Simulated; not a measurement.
Results of a calculation; reference values are marked as such.
Ionisation of No+, [Rn] 5f14 7s1, to No2+, [Rn] 5f14, under several functionals. Dirac Kohn-Sham, spin-unpolarised, spherical densities, finite nucleus; a radial shooting solver on a logarithmic mesh with Libxc functionals.

\begin{tabular}{lrrrrrr}
functional & E(No+) (hartree) & Exc (hartree) & IE (eV) & -e(HOMO) (eV) & <r> HOMO (bohr) & IE error (eV) \\ \hline
HCTH/407 & -36777.0082 & -601.2299 & 13.039 & 9.743 & 3.487 & +0.109 \\
PBEsol & -36750.9584 & -574.5661 & 12.831 & 9.773 & 3.400 & -0.099 \\
BLYP & -36760.9503 & -584.6277 & 13.076 & 9.868 & 3.410 & +0.146 \\
PBE & -36759.4625 & -583.1481 & 12.923 & 9.784 & 3.419 & -0.007 \\
SOGGA & -36750.1432 & -573.7485 & 12.729 & 9.637 & 3.413 & -0.201 \\
OLYP & -36770.6745 & -594.6790 & 12.741 & 9.383 & 3.486 & -0.189 \\
PW91 & -36762.1673 & -585.8785 & 12.974 & 9.815 & 3.414 & +0.044 \\
exchange-only B88 & -36755.3027 & -578.9376 & 12.317 & 9.198 & 3.467 & -0.613 \\
\end{tabular}

NIST Atomic Spectra Database: 12.93 eV (theoretical). Closest: PBE. The Delta-SCF values span 0.76 eV, the total energies 26.86 hartree. The highest occupied level is 7s1/2. Spin polarisation and multiplet splitting are left out, so open shells lie too high by an amount that depends on their filling.

Beside tabulated values, note that spin-unpolarised runs miss the spin-polarisation part of the exchange energy of open shells.

Cost: 16 timed runs behind this took 0.18 to 0.2 s of wall time each (median 0.19 s), on one thread (processor not recorded).
